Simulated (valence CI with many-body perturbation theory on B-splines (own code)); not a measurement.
The numbers below are computed, except where a source is named.
Sg⁴³⁺: what each term of the Hamiltonian does

Level of theory: valence CI with perturbative core correlation (CI+MBPT): three valence electrons over a frozen Dirac-Fock core [Kr] 4d10 4f14, radial functions for each j: 11 s, 11 p, 9 d, 7 f, 5 g, 2 h, 1 i, with the one-electron correlation potential Σ1, the two-electron term Σ2, the three-electron term Σ3, Breit, model QED; selected CI, second order for the rest (own B-spline code, finite nucleus).

No measured spectrum was set against this ion. As an estimate, large intervals hold to a few tenths of a per cent, small ones and those within an open d or f shell to about a per cent. The list stops below the first excitations out of the core. The start configuration was taken from a lighter ion of the sequence.

Each rung adds one term. CI alone is the Dirac-Coulomb CI over the frozen core; QED comes last and gives the full result, which names the levels. Energies are above (5s^2 5p1/2) J=1/2 on the same rung, in cm⁻¹.

Levels are named by their leading jj configuration (3d3/2^4 stands for four electrons in 3d with j = 3/2), which in mixed levels can hold well under half, so a name can repeat and another be missing. Letters in brackets count levels of one name in rising energy.

```tsv
Level	CI alone	Σ1	Σ2	Σ3	Breit	QED	Full
(5s 5p1/2^2) J=1/2	799132	-541	+871	+10	+9877	-11510	797840
(5s^2 5p3/2) J=3/2	1522540	+7904	+3082	+53	-16228	+172	1517520
(5s 5p1/2 5p3/2) J=3/2 [a]	2224260	+7288	+10714	+195	-6421	-11292	2224740
(5s 5p1/2 5p3/2) J=5/2	2285460	+7350	+6739	+137	-6769	-11254	2281660
(5s 5p1/2 5p3/2) J=3/2 [b]	2361880	+7416	-159	+27	-6785	-11110	2351270
(5s 5p1/2 5p3/2) J=1/2	2370970	+7365	-4036	+86	-6504	-11236	2356640
```

The middle columns are the shifts that each term adds.

Task: How does the ionisation energy move along the ladder, and which term matters most?

Result: CI alone 1859.6, + Σ1 1863.1, + Σ2 1863.6, + Σ3 1863.6, + Breit 1860.1, + QED 1859.8 eV. The largest step is Breit, -3.5 eV, with Σ1 about as large (3.5).

Timing: the calculation behind this took 86 s of wall time on one thread of Arm Neoverse V1. The host was shared with other jobs.
